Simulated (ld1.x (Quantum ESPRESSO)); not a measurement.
## francium PAW: all-electron and pseudo phase curves

Fr (Z = 87), PAW, made with ld1.x (Quantum ESPRESSO) 7.5 (LDA (PZ), non-relativistic). Core [Xe] 4f14 5d10, reference 6s2 6p6 6d0 7s1 7p0. Waves: 6s (bound): rcut 2.50, rcutus 2.80 bohr; 7s (bound): rcut 2.50, rcutus 2.80 bohr; 6p (bound): rcut 3.80, rcutus 4.80 bohr; 7p (bound, empty): rcut 3.80, rcutus 4.80 bohr; 6d (bound, empty): rcut 4.40, rcutus 4.65 bohr; 6d channel at 1.7 Ry: rcut 4.40, rcutus 4.65 bohr; 5f channel at 0.45 Ry: rcut 4.25, rcutus 4.75 bohr; 5f channel at 2.25 Ry: rcut 4.25, rcutus 4.75 bohr. Local part: all-electron potential smoothed inside 2.20 bohr (lloc = -1). Core correction: Bessel-smoothed model core inside 1.70 bohr. Augmentation charge: BG, radius 2.20 bohr.

The phase is arctan(r·u′/u) with u = r·R(r), unwrapped; energies in Ry, scanned from -4 to 5 Ry. A pole is an energy at which the radial function vanishes at the test radius. The pseudo phase is shifted by a multiple of π to meet the all-electron one at the reference energy, and phase errors are pseudo minus all-electron; the curves can meet again beyond the range given. Levels narrower than the energy grid can be missing from the lists of poles.

Question: For each channel, where are the poles, and over which energies does the pseudopotential scatter like the atom?

Answer:

```
channel  radius (bohr)  reference energy (Ry)  poles, all-electron             poles, pseudo  unbroken range about the reference energy with phases within 0.05 rad  phase error 1 Ry above the reference energy (rad)
      s           5.22                  -0.15           0.45, 2.84          0.44, 0.67, 2.83                                                              below 0.6                                             -3.133
      p           5.22                  -0.06    -0.92, 0.87, 3.38  -0.92, -0.42, 0.42, 3.40                                                            -0.2 to 0.0                                             -0.403
      d           5.22                  -0.07     0.14, 1.80, 4.51          0.14, 1.80, 3.51                                                              below 0.7                                             -0.059
      f           5.22                   0.45     0.35, 1.40, 3.45          0.37, 1.47, 3.43                                                             0.4 to 0.6                                             +0.022
```

The ghost test of this file was not conclusive. Its overlap operator is not positive definite in a basis up to 400 Ry (lowest eigenvalue p -0.89), so the file is unfit for use: the generalised eigenproblem breaks down once the basis is large enough, and its test numbers describe a broken file.

Phases in the d channel:

```tsv
E (Ry)	all-electron	pseudo
-4.00	1.474	1.474
-3.52	1.468	1.468
-3.04	1.460	1.460
-2.56	1.450	1.450
-2.08	1.436	1.436
-1.60	1.416	1.416
-1.12	1.383	1.383
-0.64	1.312	1.311
-0.16	0.669	0.667
0.32	-1.729	-1.735
0.80	-2.873	-2.992
1.28	-4.549	-4.553
1.76	-4.705	-4.705
2.24	-4.799	-4.807
2.72	-5.004	-5.412
3.20	-7.365	-7.765
3.68	-7.743	-7.891
4.16	-7.820	-8.061
4.64	-7.865	-10.582
```

Timing: the run behind this took 2.7 s on one thread (processor not recorded).
